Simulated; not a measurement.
A geometry optimisation was started from the structure below. C2H8Ge2 (intended: SMILES C=[CH][GeH2][GeH3]), H10 moved onto C2.

```xyz
12

C     -2.1538    -0.5872     0.1700
C     -0.8311    -0.7433     0.1977
Ge     0.3379     0.7832     0.1788
Ge     2.6112     0.0385     0.2388
H     -2.8039    -1.4559     0.1810
H     -2.5959     0.4035     0.1362
H     -0.4022    -1.7395     0.2313
H      0.0954     1.6030    -1.1140
H      0.0501     1.6690     1.4176
H     -0.7581    -0.3873    -0.8618
H      3.5572     1.2663     0.2237
H      2.8931    -0.8503    -0.9993
```
Charge 0, spin multiplicity 1.

Level of theory: PBE0/def2-TZVP, restricted as run.

After 35 energy evaluations the energy has fallen by 65.3 kcal/mol and it ends as a complex of C2H4 + Ge2H4 (closest contact C2···Ge3 2.8 Å). Against the start: No longer counted as bonds: C2–Ge3 (1.92 → 2.81 Å). Newly counted as bonds: Ge3–H11 (3.26 → 1.85 Å). The end point (C1): very flat minimum (lowest mode 17 cm⁻¹; its symmetry is not resolved).

Final geometry:
```xyz
12

C     -2.0315    -0.3164     0.0756
C     -1.1533    -1.2517    -0.2833
Ge     0.7929     0.6953     0.2887
Ge     2.9845    -0.2606     0.2040
H     -2.3774    -0.2265     1.0992
H     -2.4326     0.3914    -0.6411
H     -0.7709    -1.9757     0.4275
H      0.1784     1.6724    -0.7436
H      0.1748     1.0707     1.6586
H     -0.8269    -1.3623    -1.3116
H      2.4838     1.3936     0.5565
H      2.9782     0.1698    -1.3305
```

Another start of this set ends 32.4 kcal/mol lower at this level (the intended structure, SMILES C=[CH][GeH2][GeH3]; C1). Bonds are judged by distance (1.2 times the sum of covalent radii, 1.32 for bridging hydrogen, 1.5 where pieces are held stiffly; atoms across a flat four-ring of two O, N, S or halogen bridges, and doubly bridged s-block atoms, are not joined).
